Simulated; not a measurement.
**Cost against result**

The pair of CO2 (SMILES O=C=O, atoms 1–3) and AsH3 (SMILES [AsH3], atoms 4–7), both closed shells, in one local arrangement (a lower one may exist), relaxed at PBE0-D4/def2-TZVP:

```
7
angstrom
O 1.1577 -0.3043 -2.3489
C 0.0108 -0.1673 -2.4157
O -1.1349 -0.0316 -2.4981
As -0.0657 0.0905 1.1899
H 0.7807 1.1359 1.8980
H -1.2413 0.3107 2.1280
H 0.4928 -1.0339 2.0470
```

Interaction energies are counterpoise-corrected; the time is that of the whole pair.

Program: an electronic-structure code. Basis: as named in each row. Cores are frozen in the correlated methods. Filled d shells of the heavier atoms are correlated. The def2 sets are not built for correlating such inner shells, so the correlated values are less sure here. B3LYP uses VWN-RPA correlation. Extrapolation: Hartree–Fock as exp(−7.88 √X), correlation as X^−2.97.

Times are rough, for one single point on 4 threads of a shared host (Arm Neoverse V2).

The estimate by CCSD(T) at an estimated basis limit (MP2 extrapolated from triple and quadruple zeta, plus CCSD(T) − MP2 in triple zeta) is -5.5 kJ/mol.

```tsv
method	basis	time (s)	interaction energy (kJ/mol)	method less estimate
HF	STO-3G	under 1	-1.9	3.7
PBE-D4	STO-3G	under 1	-5.3	0.2
SPW92	def2-SVP	under 1	-8.0	-2.5
PBE-D4	def2-SVP	under 1	-6.2	-0.6
B3LYP-D4	6-31G	under 1	-8.1	-2.5
PBE0-D4	def2-SVP	under 1	-6.2	-0.7
PBE-D4	def2-TZVPPD	2	-6.6	-1.0
revPBE-D4	def2-TZVPPD	2	-5.3	0.2
BLYP-D4	def2-TZVPPD	2	-5.5	0.0
HSE06-D4	def2-TZVPPD	2	-6.2	-0.7
PBE0-D4	def2-TZVPPD	2	-6.2	-0.7
B3LYP-D4	def2-TZVPPD	2	-6.0	-0.5
wB97M-V	def2-SVP	3	-5.6	-0.1
CCSD(T)	def2-SVP	3	-1.8	3.8
r2SCAN-D4	def2-TZVPPD	3	-5.0	0.5
B2PLYP	def2-TZVPPD	4	-2.3	3.2
wB97X-V	def2-TZVPPD	6	-5.7	-0.2
B97M-V	def2-TZVPPD	6	-5.3	0.2
wB97M-V	def2-TZVPPD	6	-5.6	-0.1
MP2	def2-QZVPPD	14	-5.5	0.0
CCSD(T)	def2-TZVPPD	120	-4.5	1.1
```

No T1 diagnostic of these runs exceeds 0.019.
